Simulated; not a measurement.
Reaction (formal loss of a carbene): `CB([SiH3])CCl` → `CB([SiH3])Cl` + `[CH2]` (triplet)

Program: an electronic-structure code. Geometries: PBE0-D4/def2-TZVP. ΔE: electronic, gas phase. CCSD(T)/CBS is the MP2 limit (def2-TZVPP, def2-QZVPP) plus CCSD(T) − MP2 in def2-TZVPP, frozen cores. This one scheme is used for every species. DFT in def2-TZVPP. B3LYP here is the variant with VWN-RPA as its local correlation; programs differ in this. Triplets are unrestricted, without spin–orbit coupling. Each species was taken in one conformer, which may not be the lowest. Close contacts that the SMILES don't draw, and that count in the energies: Cl···B 2.32 Å in `CB([SiH3])CCl`.

| level | ΔE (kJ/mol) | difference from CCSD(T)/CBS |
| --- | --- | --- |
| PBE-D4 | 331.4 | 11.2 |
| PBE0-D4 | 319.3 | -0.9 |
| B3LYP-D4 | 312.8 | -7.4 |
| ωB97M-V | 323.2 | 3.0 |
| PBE0 | 311.5 | -8.7 |
| HF/def2-TZVPP | 158.0 | -162.2 |
| CCSD(T)/def2-TZVPP | 308.6 | -11.6 |
| MP2/def2-QZVPP | 327.1 | 6.9 |
| MP2/CBS(def2) | 332.0 | 11.8 |
| CCSD/CBS(def2) | 306.3 | -13.9 |
| CCSD(T)/CBS | 320.2 | 0 |

Largest T1 diagnostic among the species: 0.012.

The D4 term adds +14.3 kJ/mol with B3LYP and +7.8 kJ/mol with PBE0; it sums over pairs of atoms, weighted by their polarisabilities, and B3LYP, whose exchange is more repulsive, gets the larger term. In def2-TZVPP, CCSD(T) changes the Hartree–Fock value by +150.6 kJ/mol (the triples alone add +14.0 kJ/mol) and MP2 changes it by +162.3 kJ/mol.

CCSD(T)/CBS has its own doubt, a few kJ/mol and more with outer-core shells, so smaller differences from it don't rank the levels.

Wall times of runs on species here (3 to 13 atoms): PBE-D4/def2-TZVPP single point (3 runs), 0.5 to 5.5 s each on 2 to 4 threads; B97M-V/def2-TZVPP single point (2 runs), 1.1 to 13 s each on 2 threads; MP2/def2-QZVPP single point (2 runs), 52 to 53 s each on 2 to 4 threads; PBE0-D4/def2-TZVP vibrational analysis (2 runs), 1.9 s to 7.9 min each on 2 threads. They ran on AMD EPYC 7R13 or Arm Neoverse N1 (where recorded). Some hosts were shared, and the program was a development build.
